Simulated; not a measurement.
Two members of one family (Oligo(furan), silylethynyl ends), computed with an electronic-structure code in the gas phase. Binding counts from free atoms in the multiplicity of their measured ground term, without zero-point energy. Sets without diffuse functions give affinities that are too small. A dash marks a value that wasn't run or was left out as unsound. The structures are stationary points that may keep the symmetry of their start. Remarks come from the PBE and PBE0 runs and from stability tests at other levels; not every state was tested. A HOMO above zero means that the electron is unbound at that level and held by the basis, or that self-interaction error raises the level; the energy of removing that electron tells which.

First: C[Si](C)(C)C#Cc1ccc(-c2ccc(-c3ccc(C#C[Si](C)(C)C)o3)o2)o1 (singlet, charge 0, PBE-D4/def2-SVP geometry).

Cartesian coordinates in Å:
```
C -6.370 2.911 -5.342
Si -6.195 4.405 -4.199
C -5.695 5.942 -5.179
C -7.807 4.719 -3.261
C -4.863 4.032 -2.970
C -3.972 3.775 -2.150
C -2.962 3.501 -1.212
C -2.405 4.252 -0.179
C -1.413 3.442 0.433
C -1.417 2.236 -0.260
C -0.655 1.032 -0.121
C -0.661 -0.173 -0.816
C 0.329 -0.991 -0.209
C 0.883 -0.238 0.819
C 1.913 -0.512 1.778
C 2.469 0.239 2.808
C 3.456 -0.585 3.408
C 3.452 -1.793 2.715
C 4.203 -2.973 2.856
C 4.872 -4.006 2.993
Si 5.865 -5.554 3.188
C 5.396 -6.728 1.783
C 5.460 -6.325 4.865
C 7.700 -5.105 3.097
O 2.501 -1.740 1.715
O 0.285 0.994 0.875
O -2.349 2.264 -1.254
H -7.161 3.092 -6.098
H -5.420 2.708 -5.879
H -6.640 2.001 -4.769
H -4.742 5.775 -5.721
H -5.559 6.814 -4.509
H -6.477 6.199 -5.924
H -8.629 4.950 -3.970
H -8.101 3.832 -2.667
H -7.702 5.577 -2.566
H -2.697 5.273 0.088
H -0.765 3.693 1.279
H -1.313 -0.416 -1.661
H 0.620 -2.011 -0.477
H 2.185 1.261 3.083
H 4.109 -0.343 4.253
H 5.970 -7.674 1.862
H 5.612 -6.273 0.796
H 4.316 -6.977 1.817
H 6.042 -7.257 5.016
H 5.704 -5.628 5.692
H 4.382 -6.576 4.937
H 8.328 -6.013 3.216
H 7.975 -4.391 3.900
H 7.947 -4.638 2.123
```

| level | HOMO (eV) | LUMO (eV) | gap (eV) | vertical IE (eV) | vertical EA (eV) | vertical triplet (eV) | binding per atom (eV) |
| --- | --- | --- | --- | --- | --- | --- | --- |
| PBE-D4/def2-SVP | -4.55 | -2.47 | 2.08 | – | – | – | 5.00 |
| PBE-D4/def2-TZVP | -4.60 | -2.58 | 2.02 | 6.28 | 1.03 | 1.84 | 4.94 |
| r2SCAN-D4/def2-TZVP | -4.70 | -2.55 | 2.15 | – | – | – | 4.80 |
| PBE0-D4/def2-SVP | -5.35 | -1.89 | 3.46 | – | – | – | 4.89 |
| PBE0-D4/def2-TZVP | -5.34 | -1.95 | 3.39 | 6.47 | 0.93 | 2.00 | 4.83 |

Remarks: HOMO above zero (-1 doublet).

Second: C[Si](C)(C)C#Cc1ccc(-c2ccc(-c3ccc(-c4ccc(C#C[Si](C)(C)C)o4)o3)o2)o1 (singlet, charge 0, PBE-D4/def2-SVP geometry).

```xyz
58

C    -0.9059    6.0123   -9.9692
Si   -1.9051    6.1184   -8.3681
C    -1.5903    7.7638   -7.4913
C    -3.7501    5.9044   -8.7234
C    -1.3523    4.7520   -7.2510
C    -0.9832    3.8357   -6.5055
C    -0.5534    2.7821   -5.6789
C     0.1264    1.5968   -5.9478
C     0.2859    0.9204   -4.7100
C    -0.3098    1.7313   -3.7487
C    -0.4718    1.5949   -2.3321
C    -1.0641    2.3995   -1.3659
C    -0.9053    1.7221   -0.1275
C    -0.2258    0.5425   -0.4084
C     0.2229   -0.5439    0.4091
C     0.9029   -1.7241    0.1276
C     1.0612   -2.4010    1.3666
C     0.4705   -1.5948    2.3324
C     0.3102   -1.7303    3.7494
C    -0.2837   -0.9190    4.7120
C    -0.1248   -1.5942    5.9495
C     0.5542   -2.7800    5.6804
C     0.9836   -3.8346    6.5062
C     1.3531   -4.7517    7.2512
Si    1.9056   -6.1191    8.3674
C     1.2541   -5.7598   10.1043
C     3.7954   -6.1748    8.3634
C     1.1990   -7.7465    7.7129
O     0.8178   -2.8562    4.3266
O    -0.0408   -0.4643    1.7504
O     0.0400    0.4637   -1.7506
O    -0.8188    2.8575   -4.3255
H     0.1793    6.1164   -9.7693
H    -1.2074    6.8193  -10.6683
H    -1.0703    5.0392  -10.4771
H    -2.1440    7.8129   -6.5317
H    -1.9226    8.6118   -8.1242
H    -0.5112    7.8963   -7.2717
H    -4.3390    5.9266   -7.7840
H    -3.9476    4.9376   -9.2284
H    -4.1187    6.7203   -9.3802
H     0.4641    1.2751   -6.9384
H     0.7721   -0.0420   -4.5250
H    -1.5508    3.3626   -1.5503
H    -1.2428    2.0432    0.8638
H     1.2382   -2.0456   -0.8635
H     1.5474   -3.3634    1.5516
H    -0.7692    0.0444    4.5263
H    -0.4607   -1.2715    6.9404
H     0.1465   -5.7073   10.1123
H     1.6470   -4.7958   10.4858
H     1.5659   -6.5600   10.8080
H     4.2207   -5.2228    8.7392
H     4.1628   -6.9987    9.0094
H     4.1845   -6.3418    7.3382
H     0.0903   -7.7231    7.7044
H     1.5446   -7.9405    6.6777
H     1.5232   -8.5963    8.3496
```

Estimate how these quantities change from the first to the second (second minus first).


```json
{"level": "PBE-D4/def2-SVP", "Δ HOMO (eV)": "0.12", "Δ LUMO (eV)": "-0.06", "Δ gap (eV)": "-0.18", "Δ vertical IE (eV)": "–", "Δ vertical EA (eV)": "–", "Δ vertical triplet (eV)": "–", "Δ binding per atom (eV)": "0.11"}
{"level": "PBE-D4/def2-TZVP", "Δ HOMO (eV)": "0.12", "Δ LUMO (eV)": "-0.06", "Δ gap (eV)": "-0.18", "Δ vertical IE (eV)": "-0.26", "Δ vertical EA (eV)": "0.20", "Δ vertical triplet (eV)": "-0.14", "Δ binding per atom (eV)": "0.10"}
{"level": "r2SCAN-D4/def2-TZVP", "Δ HOMO (eV)": "0.13", "Δ LUMO (eV)": "-0.06", "Δ gap (eV)": "-0.19", "Δ vertical IE (eV)": "–", "Δ vertical EA (eV)": "–", "Δ vertical triplet (eV)": "–", "Δ binding per atom (eV)": "0.09"}
{"level": "PBE0-D4/def2-SVP", "Δ HOMO (eV)": "0.15", "Δ LUMO (eV)": "-0.08", "Δ gap (eV)": "-0.23", "Δ vertical IE (eV)": "–", "Δ vertical EA (eV)": "–", "Δ vertical triplet (eV)": "–", "Δ binding per atom (eV)": "0.10"}
{"level": "PBE0-D4/def2-TZVP", "Δ HOMO (eV)": "0.15", "Δ LUMO (eV)": "-0.08", "Δ gap (eV)": "-0.23", "Δ vertical IE (eV)": "-0.24", "Δ vertical EA (eV)": "0.16", "Δ vertical triplet (eV)": "-0.10", "Δ binding per atom (eV)": "0.09"}
```

Remarks: HOMO above zero (-1 doublet).

Wall time of the runs with 51 to 58 atoms in the input: PBE-D4/def2-SVP single point (2 runs), 3.5 to 11 s each; PBE0-D4/def2-SVP single point (2 runs), 3.8 to 13 s each; PBE-D4/def2-TZVP single point (8 runs), 7 to 22 s each; r2SCAN-D4/def2-TZVP single point (2 runs), 8.5 to 17 s each; PBE0-D4/def2-TZVP single point (8 runs), 4.5 to 35 s each; PBE-D4/def2-SVP relaxation (2 runs), 17 to 34 s each. They ran on one NVIDIA H100 GPU, with 2 threads of AMD EPYC 7R13. Launch command of the longest: `dft run in.yaml --threads 2 --pin off --events-out ev --progress --plain --max-ram 32768MiB --backend cuda --devices 0, --max-vram 18GiB`. This isn't a like-for-like benchmark. The hosts and some GPUs were shared, so the times are rough. The program was a development build.
